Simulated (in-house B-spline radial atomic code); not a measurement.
Inner levels of berkelium as electrons are removed. A shift is the extra binding of the orbital against the neutral atom ([Rn] 5f9 7s2). The density at the nucleus is averaged over the nuclear charge. Computed with a B-spline radial code for spherical atoms: Dirac-Hartree-Fock, average of the configuration, finite nuclei.

```csv
ion,configuration,shift of 1s1/2 (eV),shift of 2p3/2 (eV),shift of 3s1/2 (eV),radius of 1s1/2 (bohr),radius of 2p3/2 (bohr),radius of 3s1/2 (bohr),Σ<r²> (bohr²),change of density at nucleus (bohr⁻³)
Bk65+,[Ar] 3d10 4s2 4p2,4168.75,4092.55,3886.12,0.012601,0.052574,0.13327,0.71325,6016.04
Bk66+,[Ar] 3d10 4s2 4p1,?,?,?,?,?,?,?,?
Bk67+,[Ar] 3d10 4s2,4438.38,4334.18,4098.5,0.0126,0.052548,0.13306,0.53558,5588.07
Bk68+,[Ar] 3d10 4s1,4576.39,4458.92,4205.53,0.012599,0.052533,0.13307,0.45572,-43233.3
Bk69+,[Ar] 3d10,4715.48,4584.51,4313.17,0.012599,0.052518,0.13298,0.37692,-92904.8
Bk70+,[Ar] 3d9,4951.32,4810.85,4486.89,0.012599,0.052475,0.13254,0.35542,-89325
Bk71+,[Ar] 3d8,5189.66,5039.34,4661.89,0.012599,0.052431,0.1321,0.3344,-85689.5
Bk72+,[Ar] 3d7,?,?,?,?,?,?,?,?
Bk73+,[Ar] 3d6,5673.87,5502.76,5015.67,0.012599,0.05234,0.13122,0.29375,-78251
Bk74+,[Ar] 3d5,?,?,?,?,?,?,?,?
Bk75+,[Ar] 3d4,6168.1,5974.74,5374.5,0.012599,0.052246,0.13035,0.25486,-70588.2
```

Question: Fill in the row of Bk66+.

Answer: shift of 1s1/2 (eV): 4302.98; shift of 2p3/2 (eV): 4212.91; shift of 3s1/2 (eV): 3991.97; radius of 1s1/2 (bohr): 0.0126; radius of 2p3/2 (bohr): 0.052561; radius of 3s1/2 (bohr): 0.13317; Σ<r²> (bohr²): 0.62376; change of density at nucleus (bohr⁻³): 5810.24.

Question: Fill in the row of Bk72+.

Answer: shift of 1s1/2 (eV): 5430.51; shift of 2p3/2 (eV): 5269.98; shift of 3s1/2 (eV): 4838.15; radius of 1s1/2 (bohr): 0.012599; radius of 2p3/2 (bohr): 0.052386; radius of 3s1/2 (bohr): 0.13166; Σ<r²> (bohr²): 0.31385; change of density at nucleus (bohr⁻³): -81998.1.

Question: Fill in the row of Bk74+.

Answer: shift of 1s1/2 (eV): 5919.73; shift of 2p3/2 (eV): 5737.68; shift of 3s1/2 (eV): 5194.46; radius of 1s1/2 (bohr): 0.012599; radius of 2p3/2 (bohr): 0.052293; radius of 3s1/2 (bohr): 0.13078; Σ<r²> (bohr²): 0.27409; change of density at nucleus (bohr⁻³): -74447.7.

Timing: 12 timed runs behind this needed 0.37 to 2.5 s of wall time each (median 0.6 s), on one thread (processor not recorded).
